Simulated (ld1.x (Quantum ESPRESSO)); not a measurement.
**Before and after: TM potential for berkelium**

berkelium, norm-conserving Troullier–Martins (Kleinman–Bylander form), made with ld1.x (Quantum ESPRESSO) 7.5 (LDA (PZ), scalar-relativistic). Core [Rn], reference 5f9 6d0 7s2 7p0. Waves: 7s (bound): rc 2.45 bohr; 7p (bound, empty): rc 3.85 bohr; 6d (bound, empty): rc 2.60 bohr; 5f (bound): rc 1.55 bohr. Local part: the f channel. Core correction: a·sin(br)/r model core inside 1.35 bohr.

Change: reference 5f9 6d0 7s1.5 7p0.

Cutoffs: the cutoffs (Ry, on a coarse ladder) from which the occupation-weighted sum of valence levels, in a spherical-Bessel basis at the reference potential, stays within 10 and 1 mRy of its value at 400 Ry; they do not see the model core or the augmentation charge, which bear on the density cutoff. Errors are all-electron minus pseudo energies relative to the spin-unpolarised reference configuration.

Problem. What does the change do?

Solution. The potential gets neither clearly harder nor softer (120 Ry and 160 Ry → 120 Ry and 160 Ry); both files keep a bound ghost (d, p, s); the number of tests that count goes from 9 to 8.

| quantity | base | changed |
| --- | --- | --- |
| cutoff, loose | 120 Ry | 120 Ry |
| cutoff, tight | 160 Ry | 160 Ry |
| bound ghosts | s, p, d | s, p, d |
| tests counted (converged, no solver errors) | 9 of 9 | 8 of 9 |
| s: phases at 4.18 bohr within 0.05 rad from the reference energy up to (Ry; the scan ends near 5) | 1.0 | 0.8 |
| p: phases at 4.18 bohr within 0.05 rad from the reference energy up to (Ry; the scan ends near 5) | 1.3 | 1.2 |
| d: phases at 4.18 bohr within 0.05 rad from the reference energy up to (Ry; the scan ends near 5) | 1.1 | 0.9 |
| f: phases at 4.18 bohr within 0.05 rad from the reference energy up to (Ry; the scan ends near 5) | 3.0 | 2.8 |

Changed file: Tests not counted: 5f8 6d1 7s1 7p0 (solver errors, printed error -4.4 eV). A true bound ghost makes a file unfit for plane-wave use even where its test errors are small: the radial tests pick states by their node count and pass the ghost by. Where a test does run into it, the solver fails or the error is huge.

Time and hardware: of two timed runs behind this, the shorter took 3.2 s of wall time and the longer 5.3 s, on one thread (processor not recorded).
